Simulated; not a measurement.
Values are calculated unless marked as measured or tabulated.
All-electron atom: neutral livermorium in [Rn] 5f14 6d10 7s2 7p3 7d1 (a chosen configuration; the ground configuration is not known). Code: a radial shooting solver on a logarithmic mesh with Libxc functionals. Model: scalar-relativistic Kohn-Sham, r2SCAN, spin-unpolarised, spherical densities, finite nucleus; meta-GGA in the generalised Kohn-Sham scheme; Fermi nuclear charge, rms radius 6.12 fm (estimated from 0.836 A^(1/3) + 0.57 fm).

Normalised radial functions P(r) = r R(r), r in bohr:

```
   r/bohr * 6s, o 7s, + 7d (the largest magnitude, 1.32, reaches the edge; | marks zero, & curves that meet)
0.0004332                             +o *
 0.000616                             +o *
 0.000883                             +o *
 0.001256                             + o *
   0.0018                             + o *
 0.002559                             + o  *
 0.003638                             + o *
 0.005215                             +o *
 0.007415                             +o*
  0.01054                            *&
  0.01511                         * o +
  0.02149                       *  o  +
   0.0308                        *  o +
   0.0438                             &*
  0.06227                             |+ o    *
  0.08926                             +  o  *
   0.1269                       *   o +
   0.1805                  *     o   +|
   0.2587                             + o  *
   0.3678                             |+    o         *
   0.5272                       * o   |+
   0.7496  *                 o       +|
    1.066         *                 + |   o
    1.528                       *    +|                o
    2.172                            *| +            o
    3.114                             *   +  o
    4.427                             * o   +
    6.295                             &      +
    9.023                             &     +
    12.83                             &    +
    18.24                             & +
    26.15                             &
```

6s: eigenvalue -197.93 eV, 5 radial nodes at r = 0.00920, 0.0414, 0.109, 0.237, 0.490 bohr, <r> = 0.844 bohr, 90 % of the charge inside 1.18 bohr. 7s: eigenvalue -26.347 eV, 6 radial nodes at r = 0.00920, 0.0414, 0.109, 0.234, 0.472, 0.988 bohr, <r> = 1.94 bohr, 90 % of the charge inside 2.79 bohr. 7d: eigenvalue -0.626 eV, 4 radial nodes at r = 0.113, 0.284, 0.646, 1.75 bohr, <r> = 8.91 bohr, 90 % of the charge inside 14.1 bohr.

The calculation behind this needed 0.25 s of wall time on one thread (processor not recorded).
